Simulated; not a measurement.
Values are calculated unless marked as measured or tabulated.
Ionisation ladder of nickel, from Ni13+ to Ni21+. Each ion is in the ground configuration listed by NIST, and IE = E(next ion) - E(this ion). Code: a radial shooting solver on a logarithmic mesh with Libxc functionals. Model: Dirac Kohn-Sham, PBE, spin-unpolarised, spherical densities, point nucleus; open shells fill j = l - 1/2 first.

\begin{tabular}{lrrrrrrr}
species & configuration & E (hartree) & IE, Delta-SCF (eV) & <r> HOMO (bohr) & IE, NIST (eV) & kind & error (eV) \\ \hline
Ni13+ & [Ne] 3s2 3p3 & -1444.30414 & 422.35 & 0.640 & 429 & semi-emp. & -7.0 \\
Ni14+ & [Ne] 3s2 3p2 & -1428.78314 & 461.51 & 0.624 & 463 & semi-emp. & -1.3 \\
Ni15+ & [Ne] 3s2 3p1 & -1411.82278 & 497.81 & 0.614 & 495 & semi-emp. & +2.4 \\
Ni16+ & [Ne] 3s2 & -1393.52866 & 571.99 & 0.617 & 571.1 & semi-emp. & +0.9 \\
Ni17+ & [Ne] 3s1 & -1372.50857 & 607.75 & 0.609 & 607.02 & semi-emp. & +0.7 \\
Ni18+ & [Ne] & -1350.17409 & 1542.4 & 0.212 & 1540.1 & exp. & +2.3 \\
Ni19+ & [He] 2s2 2p5 & -1293.49040 & 1650.8 & 0.208 & 1646 & semi-emp. & +4.8 \\
Ni20+ & [He] 2s2 2p4 & -1232.82294 & 1761.7 & 0.204 & 1758 & semi-emp. & +3.7 \\
Ni21+ & [He] 2s2 2p3 & -1168.08342 & 1874.7 & 0.201 & 1880 & semi-emp. & -5.3 \\
\end{tabular}

Reference values: NIST Atomic Spectra Database (exp. = measured, semi-emp. = semi-empirical, theory = theoretical value adopted there). Errors are taken from the NIST values before rounding. The ionisation energy per charge of the ion left behind rises most, in proportion, at Ni18+ ([Ne]), from 33.764 to 81.181 eV. Against the entries that are not theoretical the mean signed error is -0.1 % and the largest -1.6 %. Spin polarisation and multiplet splitting are left out, so open shells lie too high by an amount that depends on their filling.

Beside tabulated values, note that spin-unpolarised runs miss the spin-polarisation part of the exchange energy of open shells.

Timing: 10 timed runs behind this took 0.04 to 4.4 s of wall time each (median 0.05 s), on one thread (processor not recorded).
